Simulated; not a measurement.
**Abstraction of H: SnH(SH)3 + C3H8BO → Sn(SH)3 + C3H9BO**

Gas-phase species: SnH(SH)3, singlet; C3H8BO `[BH]OC(C)C`, doublet; Sn(SH)3, doublet; C3H9BO `BOC(C)C`, singlet. A radical takes H: the energy is the difference in strength between the Sn–H bond broken and the B–H bond made.

Shapes, held fixed at every level: PBE0-D4/def2-TZVP. Flexible molecules stand in one conformer, not always the lowest. Programs: an electronic-structure code. Electronic energies: no zero-point or thermal term.

| level | kind | ΔE (kJ/mol) | less CCSD(T)/def2-TZVPP |
| --- | --- | --- | --- |
| MP2/def2-TZVPP | perturbation theory | -145.2 | +1.8 |
| HF/def2-TZVPP | Hartree–Fock | -127.0 | +20.0 |
| PBE-D4/def2-TZVPP | GGA | -164.7 | -17.7 |
| r2SCAN-D4/def2-TZVPP | meta-GGA | -153.4 | -6.4 |
| B3LYP-D4/def2-TZVPP | global hybrid | -167.6 | -20.6 |
| PBE0-D4/def2-TZVPP | global hybrid | -152.7 | -5.7 |
| CCSD(T)/def2-TZVPP | coupled cluster or CI | -147.0 | 0.0 |

The highest level, CCSD(T)/def2-TZVPP, gives ΔE = -147.0 kJ/mol; the levels span -167.6 to -127.0. The column of differences is taken from that level and isn't an error. No measured value is set beside it here. Open shells run unrestricted. For atoms past krypton def2 sets carry core potentials with scalar relativity. Outer-core shells of Sn are correlated, in sets that cover them unevenly.

Time and hardware: 23 timed runs behind this (inputs of 7 to 14 atoms) needed 2.3 s to 3.6 min of wall time each (median 9 s), on 2 to 4 threads of AMD EPYC 7R13 or Arm Neoverse V1 (where recorded), plus one NVIDIA H100 GPU for 3 of the runs. Some hosts and some GPUs were shared, and the program was a development build.
